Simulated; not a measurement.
Polarisability of the berkelium ion Bk+, [Rn] 5f9 7s1, at imaginary frequency. Calculated with a radial shooting solver on a logarithmic mesh with Libxc functionals: scalar-relativistic Kohn-Sham, LDA (Slater exchange, VWN5 correlation), spin-unpolarised, spherical densities, finite nucleus; Fermi nuclear charge, rms radius 5.82 fm (estimated from 0.836 A^(1/3) + 0.57 fm). Response by self-consistent Sternheimer equations with the Hartree and adiabatic LDA kernel, the relativistic mass of each level held fixed and spin-orbit coupling left out.

w (hartree),alpha1(iw) (bohr^3)
0.00266,51.98
0.0143,51.68
0.0360,50.10
0.0697,45.66
0.118,37.69
0.186,28.07
0.280,19.69
0.413,13.77
0.605,9.791
0.892,6.920
1.35,4.625
2.12,2.769
3.59,1.397
6.94,0.5292
17.5,0.1177

Static values: alpha1 = 51.99 bohr^3 (7.705 angstrom^3; uncoupled 94.90). C6 = 475.1, triple-dipole C9 = 16260 atomic units. One-pole (London) frequency 4 C6 / (3 alpha1^2) = 0.234 hartree, against 0.350 for minus the highest occupied eigenvalue.

The run behind this took 1.1 s on one thread (processor not recorded).
